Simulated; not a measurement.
Q: Charge is removed step by step from the 5p down level of Cn, starting from [Kr] 4d10 4f14 5s2 5p(up 3, down 3) 5d10 5f14 6s2 6p6 6d10 7s2. All-electron calculation, scalar-relativistic Kohn-Sham, PBE, spin-polarised, spherical densities, point nucleus. Program: a radial shooting solver on a logarithmic mesh with Libxc functionals. At the starting occupation the eigenvalue is -489.55 eV. Estimate the energy to remove one whole electron from this level, the eigenvalue at the end, and how far E(n) bends from a straight line.

A: Delta-SCF 499.26 eV; final eigenvalue -511.68 eV; the deviation from the straight line is -2.765 eV at 0.5 electron removed, the largest on the grid computed. Slater's transition state (half an electron removed) gives 500.36 eV. Integrating minus the eigenvalue over the occupation (Janak's theorem) gives 500.44 eV. In this scalar-relativistic scheme the density is built from large components alone, so the theorem holds only approximately. The mean slope of the eigenvalue, de/dn, is 22.1 eV per electron.

Time and hardware: 9 timed runs behind this took 0.3 to 0.33 s of wall time each (median 0.31 s), on one thread (processor not recorded).
